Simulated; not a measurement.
Input (PBE/def2-TZVPD):

Input:
```yaml
crystal:
  periodic: [false, false, false]
  atoms:
    - {symbol: Sc, position_ang: [-0.00000000, -0.00000000, -0.99845799]}
    - {symbol: Cl, position_ang: [0.00000000, 0.00000000, 1.23338929]}
basis:
  gaussian:
    orbitals: def2-TZVPD
hamiltonian:
  xc: {name: PBE}
magnetization: {spin_polarized: true, initial_magnetization: 2}
```

End of the output:

```
integrals: 0.03 GiB planned
751 factors; their error is unknown
mean field: 0.28 GiB planned
mean field evaluation 1: about -33203.6662 eV, gradient 3.8e1 eV
mean field evaluation 2: about -33188.4070 eV, gradient 6.6e1 eV
mean field evaluation 4: about -33211.5166 eV, gradient 9.5e0 eV
mean field evaluation 8: about -33212.0268 eV, gradient 6.5e-2 eV
mean field evaluation 16: about -33212.0160 eV, gradient 2.7e-5 eV
mean field evaluation 32: about -33212.0151 eV, gradient 9.3e-2 eV
mean field evaluation 64: about -33211.8298 eV, gradient 1.1e0 eV
mean field evaluation 96: about -33210.2096 eV, gradient 4.7e0 eV
mean field -33212.01603406 eV, -1220.5190773385 hartree, gradient 8.7e-6 eV, S^2 2.002199; 11 other end points of the search recorded, 0 dependent functions left out
reference -33212.01607682 eV, -1220.5190789100 hartree; 20, 18 occupied and 74, 76 virtual orbitals, 751 factors
Total energy: -33212.01607682 eV, -1220.5190789100 hartree
```

This state (charge 0, triplet) is run at the relaxed geometry of the species with charge 0 and multiplicity 1, and is a spin state other than that species' own.
